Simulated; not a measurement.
Values are calculated unless marked as measured or tabulated.
Problem. Isoelectronic series with 60 electrons, all held in the configuration [Xe] 4f4 6s2, which need not be the ground one along the series. Level of theory: Dirac Kohn-Sham, PBE, spin-unpolarised, spherical densities, finite nucleus; open shells fill j = l - 1/2 first; Fermi nuclear charge, rms radius of each element as measured or else 0.836 A^(1/3) + 0.57 fm (a radial shooting solver on a logarithmic mesh with Libxc functionals). Total energies (hartree) and mean radii <r> (bohr) (* marks an orbital that is empty in some or all of the ions):

ion    E (hartree)  4f7/2*   4f5/2   6s1/2   5p3/2   5p1/2
Nd      -9629.3831   1.151   1.124   4.441   1.760   1.668
Sm2+   -10432.6230  0.8582  0.8501   3.232   1.567   1.490
Gd4+   -11274.0354  0.7366  0.7307   2.665   1.409   1.342
Dy6+   -12153.9975  0.6569  0.6519   2.307   1.284   1.224
Er8+   -13073.0525  0.5978  0.5933   2.051   1.182   1.126
Yb10+  -14031.7902  0.5511  0.5469   1.855   1.096   1.044
Hf12+  -15030.9227  0.5127  0.5087   1.698   1.024  0.9736
W14+   -16071.2098  0.4803  0.4764   1.568  0.9614  0.9126
Os16+  -17153.4422  0.4524  0.4486   1.459  0.9066  0.8590
Pt18+  -18278.5739  0.4280  0.4242   1.365  0.8581  0.8113
Hg20+  -19447.5253  0.4065  0.4027   1.283  0.8149  0.7687
Pb22+  -20661.3825  0.3872  0.3835   1.210  0.7760  0.7302
Po24+  -21921.2449  0.3699  0.3661   1.146  0.7408  0.6952
Rn26+  -23228.2277  0.3542  0.3504   1.088  0.7088  0.6632
Ra28+  -24584.0922  0.3399  0.3361   1.035  0.6795  0.6339
Th30+  -25989.9951  0.3268  0.3229  0.9873  0.6525  0.6068
U32+   -27447.5997  0.3147  0.3108  0.9435  0.6277  0.5816
Pu34+  -28958.8837  0.3035  0.2997  0.9032  0.6047  0.5582
Cm36+  -30526.4382  0.2932  0.2893  0.8659  0.5833  0.5364

Estimate the row of Cf38+.

Solution. E (hartree) -32151.1026; 4f7/2* 0.2836; 4f5/2 0.2796; 6s1/2 0.8313; 5p3/2 0.5633; 5p1/2 0.5159.

Time and hardware: 20 timed runs behind this took 0.13 to 0.15 s of wall time each (median 0.14 s), on one thread (processor not recorded).
